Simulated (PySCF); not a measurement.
Geometry:
```csv
atom,x (Å),y (Å),z (Å)
C1,-0.838,-0.632,-1.075
C2,-0.034,0.026,0.040
C3,1.101,0.877,-0.517
C4,0.460,-0.984,1.057
N5,-0.995,1.003,0.737
O6,-1.219,0.847,1.912
O7,-1.469,1.874,0.045
H8,-0.186,-1.311,-1.643
H9,-1.673,-1.220,-0.666
H10,-1.242,0.127,-1.759
H11,0.711,1.643,-1.201
H12,1.656,1.374,0.293
H13,1.802,0.233,-1.067
H14,1.146,-1.682,0.557
H15,-0.371,-1.558,1.489
H16,0.997,-0.494,1.880
```

Geometry: PBE0-D3(BJ)/def2-SVP; GIAO shifts from PySCF 2.14, gas phase, non-relativistic, averaged over equivalent atoms.

At HF/pcSseg-1 (164 basis functions, 6.7 s wall time on 1 thread of an Intel Xeon 6975P-C, shared host):
```csv
atoms,δ (ppm)
C2,77.7
C1/C3/C4,26.8
N5,514.3
O6/O7,674.7
H8/H9/H10/H11/H12/H13/H14/H15/H16,1.52
```

Scale: 13C (σref 190.85) and 1H (σref 31.69) against TMS; 15N (σref 265.72) vs NH3; 17O (σref 333.31) vs H2O (reference shieldings calculated alike).

Question: Predict the values at PBE0/pcSseg-1 on the same geometry.

Answer: 
| atoms | δ at PBE0/pcSseg-1 | change |
| --- | --- | --- |
| C2 | 82.6 | +4.9 |
| C1/C3/C4 | 29.3 | +2.5 |
| N5 | 432.8 | -81.5 |
| O6/O7 | 651.6 | -23.1 |
| H8/H9/H10/H11/H12/H13/H14/H15/H16 | 1.48 | -0.04 |

References, each an isolated molecule treated in the same way: TMS for 13C (σref 184.41), 1H (σref 31.27); 15N (σref 265.67) vs NH3; H2O for 17O (σref 334.56).

The largest change is at N5 (nitrogen bonded to C, 2 O). Cost: 164 basis functions, 18 s wall time on 1 thread of an Intel Xeon 6975P-C, shared host.

Unscaled 17O shifts of doubly bonded oxygen tend to come out too high, by tens of ppm or more. Experimental scales use liquid or dissolved standards, which lie at an offset from isolated NH3 (liquid NH3: subtract about 20 ppm) and H2O (liquid H2O: subtract about 36 ppm). Unscaled 15N shifts of sp2 nitrogen come out 20 to 40 ppm too high even then.
